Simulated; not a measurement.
The numbers below are computed, except where a source is named.
Question: Rn III, 84 electrons, occupied as [Hg] 6p4. Level of theory: scalar-relativistic Kohn-Sham, r2SCAN, spin-polarised, spherical densities, finite nucleus; open shells are filled with parallel spins first (spin-orbit coupling, left out, can overturn this in heavy ions); meta-GGA in the generalised Kohn-Sham scheme; Fermi nuclear charge, rms radius 5.6915 fm (a radial shooting solver on a logarithmic mesh with Libxc functionals). Some entries of the table are withheld. Estimate them.

| orbital | occ. | eigenvalue (eV) | <r> (bohr) | <r^2> (bohr^2) |
|---|---|---|---|---|
| 1s up | 1 | -98689.17 | 0.01504 | 0.0003154 |
| 1s down | 1 | -98689.09 | 0.01504 | 0.0003154 |
| 2s up | 1 | -18020.85 | 0.06324 | 0.004752 |
| 2s down | 1 | -18020.84 | 0.06324 | 0.004752 |
| 2p up | 3 | -15286.05 | 0.05800 | 0.004120 |
| 2p down | 3 | -15286.00 | 0.05800 | 0.004120 |
| 3s up | 1 | -4447.931 | 0.1630 | 0.03043 |
| 3s down | 1 | -4447.906 | 0.1630 | 0.03043 |
| 3p up | 3 | -3671.517 | 0.1659 | 0.03193 |
| 3p down | 3 | -3671.482 | 0.1659 | 0.03193 |
| 3d up | 5 | -2924.794 | 0.1506 | 0.02653 |
| 3d down | 5 | -2924.758 | 0.1506 | 0.02653 |
| 4s up | 1 | -1083.464 | 0.3565 | 0.1434 |
| 4s down | 1 | -1083.394 | 0.3565 | 0.1434 |
| 4p up | 3 | -828.2338 | 0.3813 | 0.1650 |
| 4p down | 3 | -828.1629 | 0.3812 | 0.1650 |
| 4d up | 5 | -546.0317 | 0.3986 | 0.1830 |
| 4d down | 5 | -545.9503 | 0.3985 | 0.1830 |
| 4f up | 7 | -239.0198 | 0.4073 | 0.1964 |
| 4f down | 7 | -238.9278 | 0.4072 | 0.1963 |
| 5s up | 1 | -225.1059 | 0.7709 | 0.6645 |
| 5s down | 1 | -224.8965 | 0.7713 | 0.6652 |
| 5p up | 3 | -150.6666 | 0.8713 | 0.8535 |
| 5p down | 3 | -150.5308 | 0.8714 | 0.8532 |
| 5d up | 5 | -67.2904 | 1.075 | 1.324 |
| 5d down | 5 | -67.0294 | 1.069 | 1.307 |
| 6s up | 1 | -41.9683 | (1) | 3.724 |
| 6s down | 1 | -40.0845 | (2) | 3.662 |
| 6p up | 3 | -26.1085 | (3) | (4) |
| 6p down | 1 | -24.0077 | (5) | (6) |

Answer: 
(1) 6s up <r> (bohr): 1.825
(2) 6s down <r> (bohr): 1.808
(3) 6p up <r> (bohr): 2.232
(4) 6p up <r^2> (bohr^2): 5.581
(5) 6p down <r> (bohr): 2.246
(6) 6p down <r^2> (bohr^2): 5.675

The calculation behind this took 0.35 s (wall time) on one thread (processor not recorded).
